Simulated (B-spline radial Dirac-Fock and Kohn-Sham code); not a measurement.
Model: Dirac-Fock (average of configuration) total-energy differences with a finite nucleus, the Breit interaction including its frequency dependence, and self-energy and vacuum-polarisation corrections. Program: an atomic code on a B-spline grid. No correlation.

**Question.** Identify the element and charge state from the binding energies below (tabulated ground configuration; the least bound level is included).

```
level  binding energy (eV)
   L2              11002.7
   L3               9968.2
   M1               3415.6
   M5               2540.0
   N1               1393.9
   N3               1232.3
 N4,5               1071.0
```

**Answer.** Yb²⁸⁺: Z = 70 with 42 electrons, [Kr] 4d6.

**Question.** Identify the element and charge state from the binding energies below (tabulated ground configuration; the least bound level is included).

```tsv
level	binding energy (eV)
K	45193.7
L3	6470.9
M2	1484.6
M5	1039.7
N1	352.0
N3	257.8
P1	10.12
```

**Answer.** Pm⁺: Z = 61 with 60 electrons, [Xe] 4f5 6s1. The hydrogen-like estimate √(E/Ry) = 57.6 for the K level lies 3.4 below Z (screening lowers it, relativity raises it); the outermost level, at 10.12 eV, fixes the charge.

**Question.** Identify the element and charge state from the binding energies below (tabulated ground configuration; the least bound level is included).

| level | binding energy (eV) |
| --- | --- |
| L1 | 29754.3 |
| M2 | 7764.3 |
| M3 | 6236.9 |
| M5 | 5270.3 |
| N6 | 1159.2 |
| O5 | 616.3 |
| O6,7 | 457.6 |

**Answer.** No²¹⁺: Z = 102 with 81 electrons, [Xe] 4f14 5d10 5f1 6s2.

**Question.** Identify the element and charge state from the binding energies below (tabulated ground configuration; the least bound level is included).

| level | binding energy (eV) |
| --- | --- |
| K | 111902.2 |
| L1 | 26683.0 |
| L2 | 26048.1 |
| L3 | 22901.1 |

**Answer.** Ra⁷⁸⁺: Z = 88 with 10 electrons, [He] 2s2 2p6. The hydrogen-like estimate √(E/Ry) = 90.7 for the K level lies 2.7 above Z (screening lowers it, relativity raises it); the outermost level, at 22901.1 eV, fixes the charge.

Values without a named source are computed, but for edge energies of neutral atoms, which are taken from tables.
